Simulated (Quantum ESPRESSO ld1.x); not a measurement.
Pu61+, 33 electrons, occupied as [Ar] 3d10 4s2 4p3 (the NIST ground configuration). Calculated with ld1.x of Quantum ESPRESSO 7.5: scalar-relativistic Kohn-Sham, LDA (Slater exchange, Perdew-Wang correlation), spin-polarised, spherical densities, point nucleus; open shells are filled with parallel spins first.

Unscreened Slater integrals over Kohn-Sham orbitals (hartree). They are taken over the spin-up orbitals.

F0(4p,4p): 3.0709
F2(4p,4p): 1.5854
F0(4p,4s): 3.1360
G1(4p,4s): 2.0903
F0(4p,3d): 3.8756
F2(4p,3d): 1.1520
G1(4p,3d): 0.37233
G3(4p,3d): 0.38042
F0(4p,3p): 3.8105
F2(4p,3p): 1.2258
G0(4p,3p): 0.33810
G2(4p,3p): 0.40431
F0(4s,4s): 3.2092
F0(4s,3d): 3.9978
G2(4s,3d): 0.40120
F0(4s,3p): 3.9282
G1(4s,3p): 0.41369
F0(3d,3d): 6.9033
F2(3d,3d): 3.5439
F4(3d,3d): 2.2865
F0(3d,3p): 6.4633
F2(3d,3p): 3.1060
G1(3d,3p): 3.3741
G3(3d,3p): 2.2397
F0(3p,3p): 6.2142
F2(3p,3p): 3.0947

Derived for the open shells (J is the average intra-shell exchange parameter used in DFT+U). 4p: J = F2/5 = 0.3171 hartree.

Time and hardware: the calculation behind this needed 0.83 s on one thread of Intel Xeon at 2.6 GHz. The host was shared, so the time is rough.
